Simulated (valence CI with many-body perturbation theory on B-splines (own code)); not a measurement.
**E1 line list for Lr XCVII**

Calculated by valence CI with perturbative core correlation (CI+MBPT): five valence electrons over a frozen Dirac-Fock core [He], radial functions for each j: 9 s, 9 p, 8 d, 6 f, 3 g, 1 h, with the one-electron correlation potential Σ1, the two-electron term Σ2, the three-electron term Σ3, Breit, model QED; selected CI, second order for the rest (own B-spline code, finite nucleus).

No measured spectrum was set against this ion. As an estimate, large intervals hold to a few tenths of a per cent, small ones and those within an open d or f shell to about a per cent. Among the levels kept, up to 1500 cm⁻¹ of a level comes from second order outside the variational space, and about a tenth of that is noise between levels of different J, which matters for small intervals.

Lines 151 to 200 of 263 in falling wavelength, among levels below 217200 × 10³ cm⁻¹, chosen from the strongest by gf and those to the six lowest levels. Wavelengths and rates use the calculated energies. Electric multipoles are in the length gauge, E1 and E2 with the static RPA response of the core. Weak lines are less certain than strong ones. Lines between different terms over intervals too small for the method are left out, as are lines whose strength nearly cancels. The highest levels of a list are the least certain.

Levels are named by their leading jj configuration (3d3/2^4 stands for four electrons in 3d with j = 3/2), which in mixed levels can hold well under half, so a name can repeat and another be missing. Letters in brackets count levels of one name in rising energy.

| λ vac (Å) | Upper | Lower | A (s⁻¹) | log gf | Branch % |
| --- | --- | --- | --- | --- | --- |
| 0.7463 | (2s^2 2p1/2 2p3/2 3s) J=3/2 [b] | (2s^2 2p1/2 2p3/2^2) J=5/2 | 9.86e+14 | -0.48 | 57.2 |
| 0.7461 | (2s^2 2p1/2 2p3/2 3s) J=5/2 | (2s^2 2p1/2 2p3/2^2) J=3/2 | 4.56e+13 | -1.64 | 5.1 |
| 0.7460 | (2s^2 2p1/2 2p3/2 3s) J=1/2 | (2s^2 2p1/2 2p3/2^2) J=3/2 | 1.14e+15 | -0.72 | 63.1 |
| 0.7455 | (2s^2 2p1/2 2p3/2 3s) J=3/2 [b] | (2s^2 2p1/2 2p3/2^2) J=3/2 | 1.56e+14 | -1.28 | 9.0 |
| 0.7415 | (2s 2p1/2^2 2p3/2 3s) J=3/2 [b] | (2s 2p1/2^2 2p3/2^2) J=5/2 | 7.81e+13 | -1.59 | 7.1 |
| 0.7374 | (2s^2 2p1/2^2 4p1/2) J=1/2 | (2s 2p1/2^2 2p3/2^2) J=1/2 | 3.86e+11 | -4.20 | 0.1 |
| 0.7199 | (2s 2p1/2^2 2p3/2 3p1/2) J=3/2 [a] | (2s^2 2p1/2 2p3/2^2) J=1/2 | 1.42e+11 | -4.36 | 0.0 |
| 0.7161 | (2s 2p1/2^2 2p3/2 3p1/2) J=5/2 | (2s^2 2p1/2 2p3/2^2) J=5/2 | 3.52e+11 | -3.79 | 0.0 |
| 0.7159 | (2s 2p1/2^2 2p3/2 3p1/2) J=3/2 [a] | (2s^2 2p1/2 2p3/2^2) J=5/2 | 6.60e+10 | -4.69 | 0.0 |
| 0.7154 | (2s 2p1/2^2 2p3/2 3p1/2) J=5/2 | (2s^2 2p1/2 2p3/2^2) J=3/2 | 4.93e+10 | -4.64 | 0.0 |
| 0.7152 | (2s 2p1/2^2 2p3/2 3p1/2) J=3/2 [a] | (2s^2 2p1/2 2p3/2^2) J=3/2 | 1.79e+12 | -3.26 | 0.2 |
| 0.7142 | (2s 2p1/2^2 2p3/2 3p1/2) J=1/2 | (2s^2 2p1/2 2p3/2^2) J=1/2 | 1.58e+11 | -4.62 | 0.0 |
| 0.7141 | (2s 2p1/2^2 2p3/2 3p1/2) J=3/2 [b] | (2s^2 2p1/2 2p3/2^2) J=1/2 | 5.14e+11 | -3.80 | 0.0 |
| 0.7101 | (2s 2p1/2^2 2p3/2 3p1/2) J=3/2 [b] | (2s^2 2p1/2 2p3/2^2) J=5/2 | 7.72e+11 | -3.63 | 0.0 |
| 0.7096 | (2s 2p1/2^2 2p3/2 3p1/2) J=1/2 | (2s^2 2p1/2 2p3/2^2) J=3/2 | 5.30e+11 | -4.10 | 0.0 |
| 0.7094 | (2s 2p1/2^2 2p3/2 3p1/2) J=3/2 [b] | (2s^2 2p1/2 2p3/2^2) J=3/2 | 6.73e+11 | -3.69 | 0.0 |
| 0.6945 | (2s^2 2p1/2^2 4p3/2) J=3/2 | (2s 2p1/2^2 2p3/2^2) J=5/2 | 1.07e+11 | -4.51 | 0.1 |
| 0.6854 | (2s^2 2p1/2 2p3/2 3p3/2) J=1/2 [a] | (2s 2p1/2^2 2p3/2^2) J=1/2 | 5.32e+11 | -4.13 | 0.8 |
| 0.6853 | (2s^2 2p1/2 2p3/2 3p3/2) J=3/2 [a] | (2s 2p1/2^2 2p3/2^2) J=1/2 | 1.21e+11 | -4.47 | 0.2 |
| 0.6842 | (2s^2 2p1/2^2 4f5/2) J=5/2 | (2s 2p1/2^2 2p3/2^2) J=5/2 | 1.80e+11 | -4.12 | 0.0 |
| 0.6818 | (2s^2 2p1/2 2p3/2 3p3/2) J=1/2 [b] | (2s 2p1/2^2 2p3/2^2) J=1/2 | 4.05e+11 | -4.25 | 0.5 |
| 0.6809 | (2s^2 2p1/2^2 4f7/2) J=7/2 | (2s 2p1/2^2 2p3/2^2) J=5/2 | 1.33e+12 | -3.13 | 0.1 |
| 0.6790 | (2s^2 2p1/2 2p3/2 3p3/2) J=5/2 [a] | (2s 2p1/2^2 2p3/2^2) J=5/2 | 4.00e+11 | -3.78 | 0.6 |
| 0.6787 | (2s^2 2p1/2 2p3/2 3p3/2) J=3/2 [a] | (2s 2p1/2^2 2p3/2^2) J=5/2 | 2.07e+11 | -4.24 | 0.3 |
| 0.6786 | (2s^2 2p1/2 2p3/2 3p3/2) J=7/2 | (2s 2p1/2^2 2p3/2^2) J=5/2 | 1.04e+11 | -4.24 | 0.1 |
| 0.6768 | (2s^2 2p1/2 2p3/2 3p3/2) J=5/2 [b] | (2s 2p1/2^2 2p3/2^2) J=5/2 | 1.72e+11 | -4.15 | 0.2 |
| 0.6743 | (2s^2 2p1/2^2 4d3/2) J=3/2 | (2s^2 2p1/2 2p3/2^2) J=1/2 | 4.17e+11 | -3.94 | 0.1 |
| 0.6638 | (2s^2 2p1/2^2 4d5/2) J=5/2 | (2s^2 2p1/2 2p3/2^2) J=5/2 | 1.65e+11 | -4.18 | 0.0 |
| 0.6632 | (2s^2 2p1/2^2 4d5/2) J=5/2 | (2s^2 2p1/2 2p3/2^2) J=3/2 | 1.83e+12 | -3.14 | 0.1 |
| 0.6599 | (2s 2p1/2^2 2p3/2 3d3/2) J=3/2 [a] | (2s 2p1/2^2 2p3/2^2) J=1/2 | 4.07e+14 | -0.97 | 28.5 |
| 0.6595 | (2s 2p1/2^2 2p3/2 3d3/2) J=1/2 [a] | (2s 2p1/2^2 2p3/2^2) J=1/2 | 2.42e+14 | -1.50 | 34.2 |
| 0.6560 | (2s^2 2p1/2 2p3/2 3d3/2) J=3/2 [a] | (2s^2 2p1/2 2p3/2^2) J=1/2 | 2.19e+14 | -1.25 | 8.9 |
| 0.6555 | (2s^2 2p1/2 2p3/2 3d3/2) J=1/2 [a] | (2s^2 2p1/2 2p3/2^2) J=1/2 | 3.80e+14 | -1.31 | 23.9 |
| 0.6553 | (2s 2p1/2^2 2p3/2 3d3/2) J=3/2 [b] | (2s 2p1/2^2 2p3/2^2) J=3/2 | 6.12e+14 | -0.80 | 42.2 |
| 0.6552 | (2s 2p1/2^2 2p3/2 3d3/2) J=3/2 [b] | (2s 2p1/2^2 2p3/2^2) J=1/2 | 1.64e+14 | -1.37 | 11.3 |
| 0.6551 | (2s 2p1/2^2 2p3/2 3d3/2) J=5/2 [b] | (2s 2p1/2^2 2p3/2^2) J=3/2 | 1.81e+14 | -1.16 | 19.7 |
| 0.6547 | (2s^2 2p1/2 2p3/2 3d3/2) J=3/2 [b] | (2s^2 2p1/2 2p3/2^2) J=1/2 | 4.02e+14 | -0.99 | 4.8 |
| 0.6546 | (2s 2p1/2^2 2p3/2 3d3/2) J=1/2 [b] | (2s 2p1/2^2 2p3/2^2) J=3/2 | 5.84e+14 | -1.13 | 36.8 |
| 0.6545 | (2s 2p1/2^2 2p3/2 3d3/2) J=1/2 [b] | (2s 2p1/2^2 2p3/2^2) J=1/2 | 4.42e+14 | -1.25 | 27.9 |
| 0.6542 | (2s 2p1/2^2 2p3/2 3d3/2) J=5/2 [a] | (2s 2p1/2^2 2p3/2^2) J=5/2 | 5.44e+14 | -0.68 | 73.0 |
| 0.6541 | (2s^2 2p1/2 2p3/2 3d3/2) J=1/2 [b] | (2s^2 2p1/2 2p3/2^2) J=1/2 | 2.31e+14 | -1.53 | 2.7 |
| 0.6539 | (2s^2 2p1/2^2 3d3/2) J=3/2 | (2s^2 2p1/2^2 2p3/2) J=3/2 | 1.00e+15 | -0.59 | 96.5 |
| 0.6539 | (2s 2p1/2^2 2p3/2 3d3/2) J=7/2 | (2s 2p1/2^2 2p3/2^2) J=5/2 | 2.56e+14 | -0.88 | 69.5 |
| 0.6538 | (2s 2p1/2^2 2p3/2 3d3/2) J=3/2 [a] | (2s 2p1/2^2 2p3/2^2) J=5/2 | 9.33e+14 | -0.62 | 65.4 |
| 0.6527 | (2s^2 2p1/2 2p3/2 3d3/2) J=5/2 [a] | (2s^2 2p1/2 2p3/2^2) J=5/2 | 6.21e+14 | -0.62 | 84.2 |
| 0.6526 | (2s^2 2p1/2 2p3/2 3d3/2) J=3/2 [a] | (2s^2 2p1/2 2p3/2^2) J=5/2 | 1.40e+14 | -1.45 | 5.7 |
| 0.6522 | (2s^2 2p1/2 2p3/2 3d3/2) J=7/2 | (2s^2 2p1/2 2p3/2^2) J=5/2 | 2.79e+14 | -0.85 | 88.4 |
| 0.6522 | (2s^2 2p1/2 2p3/2 3d3/2) J=5/2 [a] | (2s^2 2p1/2 2p3/2^2) J=3/2 | 7.68e+11 | -3.53 | 0.1 |
| 0.6521 | (2s^2 2p1/2 2p3/2 3d3/2) J=3/2 [a] | (2s^2 2p1/2 2p3/2^2) J=3/2 | 6.98e+14 | -0.75 | 28.4 |
| 0.6516 | (2s^2 2p1/2 2p3/2 3d3/2) J=1/2 [a] | (2s^2 2p1/2 2p3/2^2) J=3/2 | 6.68e+14 | -1.07 | 42.0 |

Problem. How does gf follow from A for the line at 0.6560 Å?

Solution. gf = 1.4992 × (2J+1)_upper × A / σ², with σ = 152442019 cm⁻¹ and 2J+1 = 4: gf = 0.0565.

The run behind this took 3.7 min of wall time on one thread of Intel Xeon Platinum 8259CL (Skylake/Cascade Lake). The host was shared with other jobs.
